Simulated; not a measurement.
Consider the cleavage of the Si–Si bond: `O=C[SiH2][SiH2][SiH3]` + `[SiH3][NH][AlH][Cl]` → `[SiH3][N]([SiH3])[AlH][Cl]` + `O=C[SiH2][SiH3]`.

Program: an electronic-structure code. Geometries: PBE0-D4/def2-TZVP. ΔE: electronic, gas phase. CBS: MP2 limit from def2 TZ/QZ plus the TZ coupled-cluster correction, frozen cores. DFT in def2-TZVPP. Each species was taken in one conformer, which may not be the lowest.

```
                     species  PBE0 energy (Eh)
     `O=C[SiH2][SiH2][SiH3]`        -986.15873
       `[SiH3][NH][AlH][Cl]`       -1049.60282
`[SiH3][N]([SiH3])[AlH][Cl]`       -1340.19892
           `O=C[SiH2][SiH3]`        -695.57421
```

Problem. Work out ΔE.

Solution. ΔE = (-1340.19892) + (-695.57421) − (-986.15873) − (-1049.60282) = -0.01158 Eh = -7.3 kcal/mol. CCSD(T)/CBS gives -10.5 kcal/mol.

Largest T1 diagnostic among the species: 0.016.

From PBE to PBE0 (25 % exact exchange), in def2-TZVPP and without D4, ΔE moves by −1.2 kcal/mol.

Wall times of runs on species here: PBE0-D4/def2-TZVP vibrational analysis (3 runs), 1.8 to 3.2 min each. They ran on 2 threads of various AMD EPYC and Arm Neoverse processors, plus one NVIDIA H100 GPU for one of the runs. Shared hosts and GPUs; development build.
